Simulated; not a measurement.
Exchange energies: the exact (Fock) value of the Kohn-Sham orbitals and density-functional approximations, in hartree. Species: Mc [Rn] 5f14 6d10 7s2 7p3; Cl2+ [Ne] 3s2 3p3; Bh [Rn] 5f14 6d5 7s2; Cu [Ar] 3d10 4s1; Si2+ [Ne] 3s2. Calculated with a radial shooting solver on a logarithmic mesh with Libxc functionals: non-relativistic Kohn-Sham, exchange-only B88, spin-polarised, spherical densities, point nucleus. Every spin shell is full or empty, so the densities are truly spherical. Functionals are evaluated on that one density, not self-consistently.

exact: Mc -620.405; Cl2+ -26.8861; Bh -553.015; Cu -65.5031; Si2+ -19.7370
LDA: Mc -600.20; Cl2+ -24.770; Bh -534.61; Cu -61.831; Si2+ -18.095
B88: Mc -620.47; Cl2+ -26.882; Bh -553.27; Cu -65.877; Si2+ -19.755
revPBE: Mc -618.55; Cl2+ -26.848; Bh -551.55; Cu -65.702; Si2+ -19.740
RPBE: Mc -618.70; Cl2+ -26.886; Bh -551.69; Cu -65.759; Si2+ -19.773
PW91: Mc -620.38; Cl2+ -26.850; Bh -553.19; Cu -65.843; Si2+ -19.729
PW86: Mc -617.08; Cl2+ -27.012; Bh -550.34; Cu -65.959; Si2+ -19.875
OPTX: Mc -634.46; Cl2+ -26.905; Bh -565.33; Cu -66.242; Si2+ -19.744
G96: Mc -623.16; Cl2+ -26.908; Bh -555.63; Cu -66.016; Si2+ -19.765
EV93: Mc -616.50; Cl2+ -27.199; Bh -549.80; Cu -65.980; Si2+ -20.059
APBE: Mc -621.27; Cl2+ -27.040; Bh -554.03; Cu -66.158; Si2+ -19.884
TPSS: Mc -617.08; Cl2+ -26.938; Bh -550.27; Cu -65.819; Si2+ -19.804
revTPSS: Mc -614.81; Cl2+ -26.754; Bh -548.13; Cu -65.328; Si2+ -19.675
SCAN: Mc -619.93; Cl2+ -26.959; Bh -552.86; Cu -65.899; Si2+ -19.793
TASK: Mc -610.42; Cl2+ -26.086; Bh -544.04; Cu -63.938; Si2+ -19.137
MVS: Mc -620.34; Cl2+ -26.825; Bh -553.13; Cu -65.719; Si2+ -19.690

Cost: 5 timed runs behind this took 0.1 to 0.33 s of wall time each (median 0.17 s), on one thread (processor not recorded).
